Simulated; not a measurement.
Isolated molecules relaxed with PBE0-D4/def2-TZVP; ΔE leaves out vibrations. CBS: MP2 limit from def2 TZ/QZ plus the TZ coupled-cluster correction, frozen cores. One conformer a species, not always the lowest.

Consider the cleavage of the Si–Si bond: `NC1=C[SiH]1[SiH3]` + `O[SiH3]` → `[SiH3]O[SiH3]` + `NC1=C[SiH2]1`.

| species | HF/def2-TZVPP energy (Eh) |
| --- | --- |
| `NC1=C[SiH]1[SiH3]` | -712.12673 |
| `O[SiH3]` | -366.21048 |
| `[SiH3]O[SiH3]` | -656.36708 |
| `NC1=C[SiH2]1` | -422.02031 |

Problem. Work out ΔE.

Solution. ΔE = (-656.36708) + (-422.02031) − (-712.12673) − (-366.21048) = -0.05018 Eh = -131.7 kJ/mol. CCSD(T)/CBS gives -99.9 kJ/mol.

Largest T1 diagnostic among the species: 0.014.

From PBE to PBE0 (25 % exact exchange), in def2-TZVPP and without D4, ΔE moves by −9.9 kJ/mol. In def2-TZVPP, CCSD(T) changes the Hartree–Fock value by +32.2 kJ/mol (the triples alone add +5.3 kJ/mol) and MP2 changes it by +26.5 kJ/mol.

Wall-clock times of runs on species here: PBE0-D4/def2-TZVP vibrational analysis (3 runs), 22 s to 2 min each. They ran on 2 to 4 threads of Arm Neoverse V1 or Arm Neoverse V2 (where recorded). Some shared hosts; development build.
